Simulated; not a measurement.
Values are calculated unless marked as measured or tabulated.
All-electron atom: Re VII in [Xe] 4f14 5d1.

Code: a radial shooting solver on a logarithmic mesh with Libxc functionals. Model: non-relativistic Kohn-Sham, revPBE, spin-unpolarised, spherical densities, point nucleus; relativity is left out, which matters for an element this heavy.

Energy parts (hartree):
part                       energy
total                 -15780.5639
kinetic                15776.6764
electron-nucleus      -37379.8835
Hartree                 6133.9458
exchange-correlation    -311.3027

Orbitals (lengths in bohr, moments of r in powers of bohr; <r^-3> diverges for s and p1/2):
orbital,occ.,eigenvalue (hartree),<r^-3>,<r^4>
1s,2,-2412.398,-,7.486e-07
2s,2,-400.2257,-,0.0001218
2p,6,-383.9737,14800,0.00007659
3s,2,-94.08244,-,0.004227
3p,6,-86.52822,3177,0.003766
3d,10,-72.45568,561.4,0.002550
4s,2,-21.36306,-,0.09827
4p,6,-18.18513,727.6,0.1080
4d,10,-12.38593,111.7,0.1358
4f,14,-4.76903,22.13,0.3119
5s,2,-5.31657,-,2.659
5p,6,-4.33563,120.6,3.711
5d,1,-2.77283,13.09,8.865
5f,0,-1.39251,1.211,62.28
6s,0,-2.12609,-,48.61
6p,0,-1.82186,29.27,70.40
6d,0,-1.33622,3.705,157.5

The highest occupied level is 5d at -75.452 eV. The electron density at the nucleus is 3.022e+05 e/bohr^3. Virial ratio -V/T = 2.00025. Summed over all electrons, <r^2> = 25.98 bohr^2, which gives a Langevin (diamagnetic) susceptibility term of -20.6 x 10^-6 cm^3/mol.

The run behind this took 0.14 s on one thread (processor not recorded).
